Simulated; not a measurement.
All-electron atom: the germanium ion Ge4+ in [Ar] 3d10.

Calculated with a radial shooting solver on a logarithmic mesh with Libxc functionals: scalar-relativistic Kohn-Sham, LDA (Slater exchange, Perdew-Wang correlation), spin-polarised, spherical densities, point nucleus.

Energy parts (eV):
| part | energy |
|---|---|
| total | -56927.124 |
| kinetic | 57939.417 |
| electron-nucleus | -135898.873 |
| Hartree | 23081.458 |
| exchange-correlation | -2049.126 |

Orbitals (lengths in bohr, moments of r in powers of bohr; r(max) is where P^2 peaks):
orbital  occ.  eigenvalue (eV)     <r^2>   r(max)
1s          2        -10991.54  0.002981  0.03077
2s          2        -1418.778   0.05220   0.1763
2p          6        -1247.489   0.04142   0.1412
3s          2        -217.0262    0.4505   0.5430
3p          6        -164.6300    0.4914   0.5430
3d         10         -78.3891    0.6471   0.5009
4s          0         -52.3331     3.445    1.563
4p          0         -40.8254     4.440    1.756

The highest occupied level is 3d at -78.389 eV. For comparison, the ionisation energy in NIST's Atomic Spectra Database is 90.50 eV (measured). In exact Kohn-Sham theory the highest level is minus the ionisation energy, but local and semilocal functionals leave it too shallow, through self-interaction and a potential that decays too fast; potentials with the right tail come closer. Summed over all electrons, <r^2> = 10.68 bohr^2, which gives a Langevin (diamagnetic) susceptibility term of -8.46 x 10^-6 cm^3/mol.

The run behind this took 0.2 s on one thread (processor not recorded).
